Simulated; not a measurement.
Total energies of RuCp(CO)2Et (C₉H₁₀O₂Ru) from the program at PBE0-D4/def2-TZVP, gas phase (1 Eh = 27.2114 eV = 2625.5 kJ/mol). The reference geometry is relaxed at PBE-D4/def2-SVP.

```xyz
22

Ru   -0.617   -0.027   -0.407
C     0.261    0.988    1.469
C    -0.475   -0.166    1.882
C    -1.861    0.042    1.521
C    -1.962    1.311    0.879
C    -0.642    1.901    0.836
H     1.340    1.137    1.591
H    -0.069   -1.037    2.409
H    -2.687   -0.651    1.718
H    -2.881    1.767    0.491
H    -0.385    2.884    0.426
C    -1.146    0.550   -2.081
O    -1.515    0.936   -3.119
C    -0.846   -1.789   -0.918
O    -1.013   -2.906   -1.215
C     1.404   -0.137   -1.150
C     2.291   -1.130   -0.408
H     1.791    0.899   -1.052
H     1.397   -0.371   -2.232
H     3.341   -1.082   -0.778
H     2.325   -0.942    0.685
H     1.950   -2.177   -0.545
```

```tsv
state	geometry	energy (Eh)
charge 0 singlet	reference	-594.03830
charge 1 doublet	reference	-593.73852
charge 1 doublet	relaxed at PBE-D4/def2-SVP	-593.75369
charge -1 doublet	reference	-594.01600
charge 0 triplet	relaxed at PBE-D4/def2-SVP	-593.94886
free Ru atom (quintet)	–	-94.79423
free C atom (triplet)	–	-37.80537
free H atom (doublet)	–	-0.50104
free O atom (triplet)	–	-75.01860
```

In the def2 sets Ru takes a core potential; there is no spin–orbit coupling. Single mean-field runs in def2-TZVP are fitted with def2-universal-jkfit.

(1) Work out the vertical ionisation energy to the doublet.

(2) Work out the vertical electron affinity, to the doublet.

(3) Give the fundamental gap IE − EA, the Mulliken electronegativity (IE + EA)/2 and the hardness (IE − EA)/2.

(4) How much does the charge 1 doublet relax, and what is the adiabatic ionisation energy?

(5) Which of the charge 0 states is lowest, and how far above it are the others?

(6) What is the binding energy per atom against free atoms?

(1) E(charge 1 doublet) − E(charge 0 singlet) = -593.73852 − (-594.03830) = 0.29978 Eh = 8.16 eV. For comparison, −ε of the highest occupied level is 6.60 eV at this level, 1.56 eV less.

(2) E(charge 0 singlet) − E(charge -1 doublet) = -594.03830 − (-594.01600) = -0.02230 Eh = -0.61 eV; negative, so the extra electron isn't bound. The basis lacks diffuse functions, which makes affinities too small.

(3) From the values in Eh: IE − EA = 0.29978 − (-0.02230) = 0.32208 Eh = 8.76 eV; (IE + EA)/2 = 3.78 eV; (IE − EA)/2 = 4.38 eV. The HOMO–LUMO gap of the same run is 5.78 eV, 2.98 eV smaller than the fundamental gap.

(4) Relaxation: -593.73852 − (-593.75369) = 0.01517 Eh = 0.41 eV. Adiabatic ionisation energy: 0.28461 Eh = 7.74 eV, without zero-point energy. 

(5) The singlet. triplet: -593.94886 − (-594.03830) = 0.08944 Eh = 234.8 kJ/mol. A quintet, which d6 allows, wasn't run and may lie lower.

(6) Atoms: 1 × (-94.79423) + 9 × (-37.80537) + 10 × (-0.50104) + 2 × (-75.01860) = -590.09016 Eh. Binding: -590.09016 − (-594.03830) = 3.94814 Eh = 107.43 eV, or 4.88 eV for each of 22 atoms (no zero-point energy, no counterpoise term).

At PBE0-D4/def2-TZVP the highest occupied level of the charge -1 doublet lies above zero (up to 2.10 eV). By energy differences it is unbound by 0.61 eV (vertical, against the charge 0 singlet, at PBE0-D4/def2-TZVP) and held by the finite basis.

Timing: 5 timed runs behind this (PBE0-D4/def2-TZVP single point; inputs of 22 atoms) took 9.5 to 16 s of wall time each (median 13 s), on one NVIDIA H100 GPU, with 2 threads of AMD EPYC 7R13. Launch command: `dft run in.yaml --threads 2 --pin off --events-out ev --progress --plain --max-ram 32768MiB --backend cuda --devices 0, --max-vram 18GiB`. The hosts and some GPUs were shared, so the times are rough. The program was a development build.
